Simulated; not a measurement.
# Nudged elastic band run: Cl₂F₂GeH₂

Input:

```yaml
crystal:
  periodic: [false, false, false]
  atoms:
    - { symbol: Ge, position_ang: [-0.144362, -0.109289, -0.05057] }
    - { symbol: Cl, position_ang: [-0.320616, -0.126616, 2.119816] }
    - { symbol: H, position_ang: [1.298736, -0.011095, -0.523223] }
    - { symbol: Cl, position_ang: [-1.467737, 1.363532, -0.861499] }
    - { symbol: F, position_ang: [-0.776177, -1.649326, -0.536844] }
    - { symbol: F, position_ang: [1.360845, 2.183631, 1.115067] }
    - { symbol: H, position_ang: [0.971409, 1.806763, 1.874155] }
basis:
  gaussian: { orbitals: def2-SVP }
hamiltonian:
  xc: b3lyp
neb:
  order_check: false
  images: 7
  f_tol: 0.03
  max_iterations: 60
  final_atoms:
    - { symbol: Ge, position_ang: [-0.15669479, 0.43406008, -0.41847308] }
    - { symbol: Cl, position_ang: [1.49267486, -0.02973659, 2.88518916] }
    - { symbol: H, position_ang: [1.2501649, -0.12978263, -0.54642453] }
    - { symbol: Cl, position_ang: [-0.90336167, 1.34436991, -2.19923341] }
    - { symbol: F, position_ang: [-1.28595518, -0.76466074, 0.08915706] }
    - { symbol: F, position_ang: [-0.22217169, 1.6464743, 0.83123265] }
    - { symbol: H, position_ang: [0.74744156, 0.95687566, 2.49545415] }
  initial_path:
    images:
      - { positions_ang: [[-0.144362, -0.109289, -0.05057], [-0.320616, -0.126616, 2.119816], [1.298736, -0.011095, -0.523223], [-1.467737, 1.363532, -0.861499], [-0.776177, -1.649326, -0.536844], [1.360845, 2.183631, 1.115067], [0.971409, 1.806763, 1.874155]] }
      - { positions_ang: [[-0.10572258, -0.0861034, -0.03394086], [-0.23075846, -0.08046959, 2.23603866], [1.34037006, -0.00513915, -0.52180795], [-1.37543278, 1.45771794, -0.83670453], [-0.7683727, -1.59359792, -0.52623599], [1.19719038, 2.07489995, 0.98169672], [0.86482408, 1.69029218, 1.83785595]] }
      - { positions_ang: [[-0.06708316, -0.06291779, -0.01731172], [-0.14090091, -0.03432319, 2.35226132], [1.38200411, 0.0008167, -0.5203929], [-1.28312856, 1.55190388, -0.81191006], [-0.7605684, -1.53786984, -0.51562798], [1.03353575, 1.9661689, 0.84832643], [0.75823917, 1.57382135, 1.8015569]] }
      - { positions_ang: [[-0.02844374, -0.03973219, -0.00068257], [-0.05104337, 0.01182322, 2.46848398], [1.42363817, 0.00677255, -0.51897785], [-1.19082434, 1.64608982, -0.78711559], [-0.75276409, -1.48214177, -0.50501997], [0.86988113, 1.85743785, 0.71495615], [0.65165425, 1.45735053, 1.76525786]] }
      - { positions_ang: [[0.01019568, -0.01654659, 0.01594657], [0.03881418, 0.05796963, 2.58470664], [1.46527222, 0.0127284, -0.5175628], [-1.09852012, 1.74027576, -0.76232112], [-0.74495979, -1.42641369, -0.49441197], [0.7062265, 1.74870679, 0.58158587], [0.54506933, 1.3408797, 1.72895881]] }
      - { positions_ang: [[-0.03152694, 0.09610508, -0.09265834], [0.40227935, 0.03604307, 2.65982727], [1.41149539, -0.02289936, -0.52477823], [-1.04973051, 1.64129929, -1.1215492], [-0.88020864, -1.26097545, -0.34851971], [0.47412695, 1.72314867, 0.64399756], [0.59566239, 1.24487869, 1.92058265]] }
      - { positions_ang: [[-0.07324955, 0.20875675, -0.20126326], [0.76574452, 0.01411652, 2.7349479], [1.35771856, -0.05852711, -0.53199367], [-1.0009409, 1.54232283, -1.48077727], [-1.01545748, -1.09553721, -0.20262745], [0.24202741, 1.69759055, 0.70640926], [0.64625545, 1.14887768, 2.11220648]] }
      - { positions_ang: [[-0.11497217, 0.32140841, -0.30986817], [1.12920969, -0.00781003, 2.81006853], [1.30394173, -0.09415487, -0.5392091], [-0.95215128, 1.44334637, -1.84000534], [-1.15070633, -0.93009898, -0.0567352], [0.00992786, 1.67203242, 0.76882096], [0.69684851, 1.05287667, 2.30383032]] }
      - { positions_ang: [[-0.15669479, 0.43406008, -0.41847308], [1.49267486, -0.02973659, 2.88518916], [1.2501649, -0.12978263, -0.54642453], [-0.90336167, 1.34436991, -2.19923341], [-1.28595518, -0.76466074, 0.08915706], [-0.22217169, 1.6464743, 0.83123265], [0.74744156, 0.95687566, 2.49545415]] }
```

Run as:

```bash
$ dft run input.yaml --threads 2 --pin off --max-ram 3072MiB --backend cpu --events-out ev --progress --plain --runs-dir out
```

Output, in part (warnings, iteration lines, the closing report on the highest movable image, with atoms numbered from 0):

```
NEB end point (image 0): max|allowed force component| = 1.070e-2 eV/Å (the criterion of neb.relax_end_points is 1.000e-2)
NEB end point (image 8): max|allowed force component| = 2.710e-2 eV/Å (the criterion of neb.relax_end_points is 1.000e-2)
NEB iter   1: max|band force component| = 5.253e0 eV/Å  barrier→ = 2.7783 eV  barrier← = 2.8066 eV  Δτ_max = 0.2000 Å  (243 SCF iters)
NEB iter   2: max|band force component| = 2.222e0 eV/Å  barrier→ = 1.5393 eV  barrier← = 1.5676 eV  Δτ_max = 0.1966 Å  (209 SCF iters)
NEB iter   3: max|band force component| = 1.254e0 eV/Å  barrier→ = 1.1986 eV  barrier← = 1.2268 eV  Δτ_max = 0.2000 Å  (209 SCF iters)
NEB iter   4: max|band force component| = 9.596e-1 eV/Å  barrier→ = 1.2186 eV  barrier← = 1.2469 eV  Δτ_max = 0.1955 Å  (205 SCF iters)
NEB iter   5: max|band force component| = 1.484e0 eV/Å  barrier→ = 1.0587 eV  barrier← = 1.0870 eV  Δτ_max = 0.1011 Å  (210 SCF iters)
NEB iter   6: max|band force component| = 1.038e0 eV/Å  barrier→ = 0.9952 eV  barrier← = 1.0235 eV  Δτ_max = 0.1001 Å  (204 SCF iters)
NEB iter   7: max|band force component| = 4.511e-1 eV/Å  barrier→ = 0.9654 eV  barrier← = 0.9936 eV  CI = image 3  Δτ_max = 0.1246 Å  (205 SCF iters)
NEB iter   8: max|band force component| = 4.775e-1 eV/Å  barrier→ = 1.0652 eV  barrier← = 1.0934 eV  CI = image 3  Δτ_max = 0.0618 Å  (204 SCF iters)
NEB iter   9: max|band force component| = 1.508e-1 eV/Å  barrier→ = 1.0559 eV  barrier← = 1.0842 eV  CI = image 3  Δτ_max = 0.1236 Å  (206 SCF iters)
NEB iter  10: max|band force component| = 1.133e-1 eV/Å  barrier→ = 1.0533 eV  barrier← = 1.0816 eV  CI = image 3  Δτ_max = 0.0539 Å  (202 SCF iters)
NEB iter  11: max|band force component| = 4.696e-2 eV/Å  barrier→ = 1.0525 eV  barrier← = 1.0807 eV  CI = image 3  Δτ_max = 0.0227 Å  (195 SCF iters)
NEB iter  12: max|band force component| = 4.915e-2 eV/Å  barrier→ = 1.0517 eV  barrier← = 1.0799 eV  CI = image 3  Δτ_max = 0.0114 Å  (198 SCF iters)
NEB iter  13: max|band force component| = 4.401e-2 eV/Å  barrier→ = 1.0510 eV  barrier← = 1.0793 eV  CI = image 3  Δτ_max = 0.0113 Å  (178 SCF iters)
NEB iter  14: max|band force component| = 3.359e-2 eV/Å  barrier→ = 1.0507 eV  barrier← = 1.0790 eV  CI = image 3  Δτ_max = 0.0172 Å  (171 SCF iters)
NEB iter  15: max|band force component| = 2.044e-2 eV/Å  barrier→ = 1.0499 eV  barrier← = 1.0782 eV  CI = image 3  Δτ_max = 0.0146 Å  (188 SCF iters)
NEB iter  16: max|band force component| = 4.020e-2 eV/Å  barrier→ = 1.0494 eV  barrier← = 1.0777 eV  CI = image 3  Δτ_max = 0.0227 Å  (31 SCF iters)
NEB iter  17: max|band force component| = 1.736e-2 eV/Å  barrier→ = 1.0488 eV  barrier← = 1.0771 eV  CI = image 3  Δτ_max = 0.0164 Å  (204 SCF iters)
NEB iter  18: max|band force component| = 5.758e-2 eV/Å  barrier→ = 1.0483 eV  barrier← = 1.0766 eV  CI = image 3  Δτ_max = 0.0318 Å  (31 SCF iters)
NEB iter  19: max|band force component| = 2.202e-2 eV/Å  barrier→ = 1.0478 eV  barrier← = 1.0761 eV  CI = image 3  Δτ_max = 0.0161 Å  (202 SCF iters)
NEB iter  20: max|band force component| = 4.385e-2 eV/Å  barrier→ = 1.0474 eV  barrier← = 1.0756 eV  CI = image 3  Δτ_max = 0.0297 Å  (30 SCF iters)
NEB iter  21: max|band force component| = 2.150e-2 eV/Å  barrier→ = 1.0469 eV  barrier← = 1.0752 eV  CI = image 3  Δτ_max = 0.0153 Å  (202 SCF iters)
NEB iter  22: max|band force component| = 4.581e-2 eV/Å  barrier→ = 1.0465 eV  barrier← = 1.0748 eV  CI = image 3  Δτ_max = 0.0244 Å  (30 SCF iters)
NEB iter  23: max|band force component| = 1.312e-2 eV/Å  barrier→ = 1.0462 eV  barrier← = 1.0745 eV  CI = image 3  Δτ_max = 0.0120 Å  (202 SCF iters)
NEB iter  24: max|band force component| = 4.273e-2 eV/Å  barrier→ = 1.0459 eV  barrier← = 1.0742 eV  CI = image 3  Δτ_max = 0.0189 Å  (30 SCF iters)
NEB iter  25: max|band force component| = 1.108e-2 eV/Å  barrier→ = 1.0456 eV  barrier← = 1.0739 eV  CI = image 3  Δτ_max = 0.0123 Å  (357 SCF iters)
NEB iter  26: max|band force component| = 4.331e-2 eV/Å  barrier→ = 1.0454 eV  barrier← = 1.0736 eV  CI = image 3  Δτ_max = 0.0172 Å  (30 SCF iters)
NEB iter  27: max|band force component| = 4.814e-2 eV/Å  barrier→ = 1.0452 eV  barrier← = 1.0734 eV  CI = image 3  Δτ_max = 0.0086 Å  (177 SCF iters)
NEB iter  28: max|band force component| = 3.537e-2 eV/Å  barrier→ = 1.0450 eV  barrier← = 1.0733 eV  CI = image 3  Δτ_max = 0.0086 Å  (167 SCF iters)
NEB iter  29: max|band force component| = 2.274e-2 eV/Å  barrier→ = 1.0449 eV  barrier← = 1.0732 eV  CI = image 3  Δτ_max = 0.0065 Å  (168 SCF iters)
NEB iter  30: max|band force component| = 3.595e-2 eV/Å  barrier→ = 1.0448 eV  barrier← = 1.0730 eV  CI = image 3  Δτ_max = 0.0086 Å  (24 SCF iters)
NEB iter  31: max|band force component| = 2.248e-2 eV/Å  barrier→ = 1.0446 eV  barrier← = 1.0729 eV  CI = image 3  Δτ_max = 0.0000 Å  (358 SCF iters)
Total energy: -87014.67703693 eV, -3197.7304004407 hartree
Atom 0 at     0.063814     0.253116    -0.069699 Å, force     0.006106    -0.002528    -0.001161 eV/Å
Atom 1 at     0.729228    -0.315387     2.288304 Å, force     0.003301    -0.002475    -0.000324 eV/Å
Atom 2 at     1.439462    -0.141633    -0.590949 Å, force    -0.000065    -0.001101    -0.001343 eV/Å
Atom 3 at    -0.900032     1.492932    -1.558362 Å, force     0.000812     0.000701    -0.001947 eV/Å
Atom 4 at    -1.152780    -0.968230     0.082800 Å, force    -0.002765     0.004844     0.002878 eV/Å
Atom 5 at     0.231082     1.891075     1.071128 Å, force    -0.005084    -0.004999     0.004785 eV/Å
Atom 6 at     0.511323     1.245727     1.913678 Å, force    -0.002305     0.005558    -0.002887 eV/Å
Dipole moment:     0.365908     0.143860    -0.068226 e Å
```

The forces met the threshold. The band force fell under the threshold earlier too, but the program's further tests of the path sent the band on. A vibrational analysis at the climbing image gives one clearly imaginary mode, 368i cm⁻¹: a first-order saddle point. The orbitals stay closed-shell, which can raise the energy where a bond breaks towards radicals; this wasn't checked here.

Final band (atoms are numbered from 1 in the order of the input):

```
image  path coordinate (Å)  energy (eV)  Ge1–Cl2 (Å)  F6–H7 (Å)  Ge1–F6 (Å)
    0                 0.00         0.00         2.18       0.93        2.98
    1                 0.84         0.12         2.19       0.94        2.90
    2                 1.68         0.59         2.26       0.95        2.48
    3                 2.52         1.04         2.52       1.10        2.00
    4                 2.89         0.70         2.74       1.41        1.84
    5                 3.27         0.26         3.05       1.65        1.77
    6                 3.64         0.04         3.36       1.84        1.75
    7                 4.02        -0.02         3.63       2.01        1.74
    8                 4.39        -0.03         3.72       2.05        1.74
```

Time of the run: 9.7 min on 2 threads of Arm Neoverse V1 (shared host), peak memory 0.26 GiB.
